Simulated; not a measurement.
F$_{4}$Sb, charge +1, singlet, geometry from GFN2-xTB (core potentials on Sb); B3LYP/def2-SVP.

A correct input:

The program was given this input:
Input:
```yaml
crystal:
  periodic: [false, false, false]
  atoms:
    - {symbol: Sb, position_ang: [0.00000000, 0.00000000, 0.00000000]}
    - {symbol: F, position_ang: [1.78716823, -0.30357238, -0.62788667]}
    - {symbol: F, position_ang: [-0.08155754, 0.81022628, 1.73702329]}
    - {symbol: F, position_ang: [-0.73508024, 1.12801739, -1.36660234]}
    - {symbol: F, position_ang: [-0.97053045, -1.63467128, 0.25746573]}
basis:
  gaussian:
    orbitals: def2-SVP
hamiltonian:
  xc: b3lyp
total_charge: 1
```

It converges to -639.00461 Eh.

Edit:
Input:
```diff
-    - {symbol: F, position_ang: [1.78716823, -0.30357238, -0.62788667]}
-    - {symbol: F, position_ang: [-0.08155754, 0.81022628, 1.73702329]}
-    - {symbol: F, position_ang: [-0.73508024, 1.12801739, -1.36660234]}
-    - {symbol: F, position_ang: [-0.97053045, -1.63467128, 0.25746573]}
+    - {symbol: F, position_ang: [3.37725849, -0.57366866, -1.18653384]}
+    - {symbol: F, position_ang: [-0.15412141, 1.53110577, 3.28249829]}
+    - {symbol: F, position_ang: [-1.38910033, 2.13164393, -2.58250414]}
+    - {symbol: F, position_ang: [-1.83403675, -3.08908102, 0.48653972]}
 basis:
```

Question: Predict the outcome of the edited job.

Answer: Coordinates in bohr were typed under position_ang. The run ends without an error, but with the wrong result: -638.31882 Eh against -639.00461 Eh for the correct input (430.3 kcal/mol).

Edit:
```diff
 crystal:
-  periodic: [false, false, false]
+  periodic: [true, true, true]
   atoms:
```

Question: What does the program do after this edit?

Answer: periodic was left true beside a Gaussian basis. The program stops before any SCF cycle: `Error: YAML parse error: error: line 2 column 3: crystal: missing field 'lattice' (a structure is typed as 'lattice' and 'atoms', a molecule's as 'atoms' in Å alone, or read from a run's directory, 'checkpoint')`.

Edit:
Input:
```diff
-    - {symbol: F, position_ang: [-0.97053045, -1.63467128, 0.25746573]}
+    - {symbol: F, position_ang: [-0.29115914, -0.49040138, 0.07723972]}
 basis:
```

Question: What happens when this is run?

Answer: Two atoms were placed far too close. The run ends without an error, but with the wrong result: -614.06035 Eh against -639.00461 Eh for the correct input (24.94 Eh).
